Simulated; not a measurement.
Reactions of CH₆ClFO₂Si₂, SMILES `O[Si](O)(F)C[SiH2]Cl`.

Computed with an electronic-structure code on PBE0-D4/def2-TZVP structures; ΔE is electronic, products minus reactants. CCSD(T)/CBS adds triple-zeta CCSD(T) − MP2 to the extrapolated MP2 energy (def2 sets, frozen cores). This one scheme is used for every species. For Ge outer-core shells are correlated without core-valence functions, which leaves a few kJ/mol of doubt a bond. Scalar relativity is left out up to krypton. One conformer a species, not always the lowest.

Problem. Order these by ΔE at CCSD(T)/CBS, lowest first. (Best estimate.)
A. `O[Si](O)(F)C[SiH2]Cl` + `CC=N` → `C/C=N\[SiH2]Cl` + `C[Si](O)(O)F`
B. `O[Si](O)(F)C[SiH2]Cl` + HCl → dichlorosilane + `C[Si](O)(O)F`
C. `O[Si](O)(F)C[SiH2]Cl` + CH₃OH → `OCC[SiH2]Cl` + `O[SiH](O)F`
D. `O[Si](O)(F)C[SiH2]Cl` + `FC[SiH3]` → `FC([SiH3])[SiH2]Cl` + `C[Si](O)(O)F`
E. `O[Si](O)(F)C[SiH2]Cl` + `[SH][GeH3]` → `Cl[SiH2][S][GeH3]` + `C[Si](O)(O)F`
F. `O[Si](O)(F)C[SiH2]Cl` + `CC[NH][GeH3]` → `CC[N]([GeH3])[SiH2]Cl` + `C[Si](O)(O)F`

Solution. B (-19.1 kcal/mol), F (-15.2 kcal/mol), E (-12.1 kcal/mol), A (-7.3 kcal/mol), D (+6.3 kcal/mol), C (+13.9 kcal/mol).

Largest T1 diagnostic: 0.012, for `C/C=N\[SiH2]Cl`.

Wall times of runs on species here: PBE0-D4/def2-TZVP vibrational analysis (12 runs), 1.5 s to 3.6 min each. They ran on 2 to 4 threads of AMD EPYC 7R13 or Arm Neoverse V2 (where recorded), plus one NVIDIA H100 GPU for 3 of the runs. Some shared hosts and GPUs; development build.
